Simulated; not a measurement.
Species: Rn4+. Configuration: [Hg] 6p2.

Calculated with a radial shooting solver on a logarithmic mesh with Libxc functionals: scalar-relativistic Kohn-Sham, PBE, spin-polarised, spherical densities, finite nucleus; open shells are filled with parallel spins first (spin-orbit coupling, left out, can overturn this in heavy ions); Fermi nuclear charge, rms radius 5.6915 fm.

Energy parts (hartree):
part                       energy
total                 -23543.6919
kinetic                26978.1086
electron-nucleus      -58920.9535
Hartree                 8817.2212
exchange-correlation    -418.0681

Orbitals (lengths in bohr, moments of r in powers of bohr; <r^-3> diverges for s and p1/2):
| orbital | occ. | eigenvalue (hartree) | <r^2> | <r^-3> |
|---|---|---|---|---|
| 1s up | 1 | -3623.348 | 0.0003153 | - |
| 1s down | 1 | -3623.345 | 0.0003153 | - |
| 2s up | 1 | -661.1976 | 0.004753 | - |
| 2s down | 1 | -661.1967 | 0.004753 | - |
| 2p up | 3 | -561.1654 | 0.004119 | 35850 |
| 2p down | 3 | -561.1638 | 0.004119 | 35840 |
| 3s up | 1 | -163.3868 | 0.03048 | - |
| 3s down | 1 | -163.3855 | 0.03048 | - |
| 3p up | 3 | -135.0849 | 0.03196 | 8469 |
| 3p down | 3 | -135.0835 | 0.03196 | 8469 |
| 3d up | 5 | -107.9025 | 0.02651 | 995.1 |
| 3d down | 5 | -107.9011 | 0.02651 | 995.1 |
| 4s up | 1 | -40.17836 | 0.1435 | - |
| 4s down | 1 | -40.17614 | 0.1435 | - |
| 4p up | 3 | -30.90684 | 0.1654 | 2141 |
| 4p down | 3 | -30.90448 | 0.1654 | 2141 |
| 4d up | 5 | -20.70063 | 0.1831 | 225.5 |
| 4d down | 5 | -20.69799 | 0.1831 | 225.5 |
| 4f up | 7 | -9.57721 | 0.1961 | 48.00 |
| 4f down | 7 | -9.57428 | 0.1961 | 48.01 |
| 5s up | 1 | -9.00648 | 0.6607 | - |
| 5s down | 1 | -9.00003 | 0.6605 | - |
| 5p up | 3 | -6.29712 | 0.8499 | 446.7 |
| 5p down | 3 | -6.29036 | 0.8481 | 447.0 |
| 5d up | 5 | -3.29161 | 1.301 | 34.89 |
| 5d down | 5 | -3.27710 | 1.285 | 35.23 |
| 6s up | 1 | -2.30201 | 3.396 | - |
| 6s down | 1 | -2.23876 | 3.364 | - |
| 6p up | 2 | -1.67504 | 4.836 | 72.09 |
| 6p down | 0 | -1.60385 | 4.865 | 72.55 |

The highest occupied level is 6p up at -45.580 eV. Spin moment in Bohr magnetons: 2. The density falls to 0.001 e/bohr^3 at r = 3.54 bohr. The electron density at the nucleus is 4.094e+06 e/bohr^3 (large components only).

Run time: the run behind this needed 0.32 s (wall time) on one thread (processor not recorded).
